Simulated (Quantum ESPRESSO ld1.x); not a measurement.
U XXVIII, 65 electrons, occupied as [Kr] 4d10 4f14 5s2 5p3. Calculated with ld1.x of Quantum ESPRESSO 7.5: scalar-relativistic Kohn-Sham, LDA (Slater exchange, Perdew-Zunger correlation), spin-polarised, spherical densities, point nucleus; open shells are filled with parallel spins first.

Normalised radial functions P(r) = r R(r), r in bohr:

```
   r/bohr * 4d up, o 4f up, + 5s up (the largest magnitude, 1.9, reaches the edge; | marks zero, & curves that meet)
 0.001768                             &  +
 0.002302                             &   +
 0.002998                             &   +
 0.003873                             &   +
 0.005043                             &    +
 0.006566                             &   +
  0.00855                             &   +
  0.01104                             &  +
  0.01438                             o&
  0.01873                           + o *
  0.02438                        +    o  *
   0.0315                       +     o    *
  0.04102                       +     |o      *
  0.05341                          +  | o        *
  0.06954                             | +o           *
  0.08983                             |     o +       *
    0.117                             |        +o  *
   0.1523                             |  +*           o
   0.1968                   * +       |                     o
   0.2562      *        +             |                        o
   0.3336  *                    +     |                       o
   0.4344       *                     |          +       o
   0.5611                 *           |           o         +
   0.7307                         *   |    o             +
   0.9514                            *| o      +
    1.239                             & +
      1.6                             &
    2.084                             &
```

4d up: eigenvalue -1409.2 eV, 1 radial node at r = 0.164 bohr, <r> = 0.353 bohr, 90 % of the charge inside 0.521 bohr. 4f up: eigenvalue -1054.4 eV, 0 radial nodes, <r> = 0.344 bohr, 90 % of the charge inside 0.529 bohr. 5s up: eigenvalue -943.16 eV, 4 radial nodes at r = 0.0154, 0.0634, 0.164, 0.369 bohr, <r> = 0.623 bohr, 90 % of the charge inside 0.868 bohr.

Timing: the calculation behind this took 0.83 s of wall time on one thread (processor not recorded).
